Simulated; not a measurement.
Question: Predict a relaxed structure of Ag(pzH)Me (C4H7AgN2), charge 0, singlet, at PBE-D4/def2-SVP.

Answer: 
```
atom    x (Å)    y (Å)    z (Å)
 Ag1  -0.6582  -1.4672  -0.2520
  N2   0.3200   0.4569  -0.0108
  C3   1.4149   0.9952  -0.5741
  C4   1.6439   2.2987  -0.0767
  C5   0.6103   2.5201   0.8320
  N6  -0.1495   1.3935   0.8338
  H7   1.9848   0.4173  -1.3105
  H8   2.4517   2.9874  -0.3416
  H9   0.3638   3.3792   1.4652
 H10  -0.9914   1.1918   1.3767
 C11  -1.6138  -3.2837  -0.4544
 H12  -2.6534  -3.1464  -0.8173
 H13  -1.6506  -3.8226   0.5149
 H14  -1.0724  -3.9202  -1.1850
```
Point group Cs (tolerance 0.1 Å). The metal has 2 neighbours: N 2.17 Å, C 2.06 Å. This is one stationary point.

In the def2 sets Ag takes a core potential; there is no spin–orbit coupling.

Cost: the PBE-D4/def2-SVP relaxation behind this (14 atoms in its input) took 18 s on 4 threads of Intel Xeon at 2.7 GHz. The host was shared, so the time is rough. The program was a development build.
